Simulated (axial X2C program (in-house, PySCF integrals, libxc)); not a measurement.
## NaAt⁻: from the spin-free to the two-component result

Computed with an axial X2C code built on PySCF integrals. Spin-free means the one-electron spin-free X2C Hamiltonian; two-component (2c) means X2C with spin–orbit coupling and atomic mean-field two-electron Coulomb and Gaunt terms, so the difference of the two also holds small scalar two-electron terms. Basis: At dyall-acv3z [13s15p11d6f1g], Na dyall-av3z [10s9p5d2f] (cores contracted in-house); Gaussian nuclei, density fitting, unrestricted open shells. Masses: At 209.987 u, Na 22.990 u.

Spin-free state: M_S = 1/2, Λ = 0 (beyond evenly filled blocks: σα); fragments At- + Na.

```csv
level,Re (Å),ωe (cm⁻¹),De (eV),μ (D)
HF,3.056,155.0,0.814,-8.40
MP2,3.050,156.8,0.873,n/a
CCSD,3.044,157.8,0.888,n/a
CCSD(T),3.047,157.3,0.892,n/a
```

Correlated methods: 9 electrons correlated (number of frozen shells: At 5 s, 4 p, 3 d, 1 f; Na 2 s, 1 p), 303 virtual spin orbitals or spinors in MP2, 89 natural virtuals in coupled cluster.

Dipoles are positive if Na is the positive end and refer to the centre of mass.

Two-component determinant lowest at the distance of the search:

Ω = 1/2 (⟨Sz⟩ = 0.50, ⟨Lz⟩ = 0.00 at HF); fragments At- + Na.

| level | Re (Å) | ωe (cm⁻¹) | De (eV) | μ (D) |
| --- | --- | --- | --- | --- |
| HF | 3.080 | 149.2 | 0.786 | -8.41 |
| MP2 | 3.070 | 151.7 | 0.851 | n/a |
| CCSD | 3.065 | 152.9 | 0.867 | n/a |
| CCSD(T) | 3.068 | 152.5 | 0.872 | n/a |

From the two tables, how do the constants change at the CCSD(T) level (2c against spin-free)?

At the CCSD(T) level Re increases by 0.021 Å and ωe goes down by 4.8 cm⁻¹; De changes by -0.020 eV.

The state is a single determinant with fixed occupations, the lowest that a limited PBE0 search found. Dissociation energies refer to the lowest single-determinant-based atoms at the same level and basis. Coupled cluster ran in a truncated set of natural virtual spinors; the MP2 energy of the rest was added. (T) has no such correction and the atoms are truncated less, which lowers De at CCSD(T) by a hundredth of an eV or more. With the outer-core shells frozen, correlated bond lengths of heavy atoms tend to come out a few hundredths of an ångström too long. Hartree–Fock gets electron affinities wrong, so its lowest charge split need not be the true one.

Timing: 6 timed runs behind this (inputs of 2 atoms) took 9.7 to 51 s of wall time each (median 20 s), on one thread of Arm Neoverse V1. The hosts were shared with other jobs.
